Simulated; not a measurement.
Reaction (substitution at a C–C bond): `C[C@@H](F)[C@@H](C)F` + `[NH2][GaH][OH]` → `CC(F)[O][GaH][NH2]` + `CCF`

Calculated with an electronic-structure code (gas phase, PBE0-D4/def2-TZVP geometries, no zero-point term in ΔE). CBS: MP2 limit from def2 TZ/QZ plus the TZ coupled-cluster correction, frozen cores. DFT in def2-TZVPP. B3LYP here is the variant with VWN-RPA as its local correlation; programs differ in this. For Ga outer-core shells are correlated without core-valence functions, which leaves a few kJ/mol of doubt a bond. Scalar relativity is left out up to krypton. Each species was taken in one conformer, which may not be the lowest.

```tsv
level	ΔE (kJ/mol)	difference from CCSD(T)/CBS
B3LYP-D4	5.1	-11.5
ωB97X-V	10.2	-6.4
revPBE	5.9	-10.7
r2SCANh	9.8	-6.8
CAM-B3LYP	7.7	-8.9
CCSD/def2-TZVPP	11.9	-4.7
MP2/def2-QZVPP	18.7	2.1
HF/CBS(def2)	0.7	-15.9
MP2/CBS(def2)	20.5	3.9
CCSD/CBS(def2)	16.2	-0.4
CCSD(T)/CBS	16.6	0
```

Largest T1 diagnostic among the species: 0.014.

Leaving LDA and LC-ωPBE aside and taking each functional with its dispersion term where it has one, the values, not all of them listed here, spread over 9.0 kJ/mol, from BLYP-D4 to PBE-QIDH. LDA lies +5.2 kJ/mol from PBE without D4. At CCSD(T), def2-SVP lies −17.0 kJ/mol from the extrapolated value and def2-TZVPP −4.3 kJ/mol.

CCSD(T)/CBS has its own doubt, a few kJ/mol and more with outer-core shells, so smaller differences from it don't rank the levels.

Wall times of runs on species here (7 to 14 atoms): BLYP-D4/def2-TZVPP single point (4 runs), 1.2 to 13 s each on 2 to 4 threads, plus one NVIDIA H100 GPU for one of the runs; PBE0-D4/def2-TZVP vibrational analysis (4 runs), 30 s to 4 min each on 2 to 4 threads, plus one NVIDIA H100 GPU for one of the runs. They ran on AMD EPYC 7R13 or AMD EPYC 7R32 (where recorded). Some hosts and some GPUs were shared with other jobs. The program was a development build.
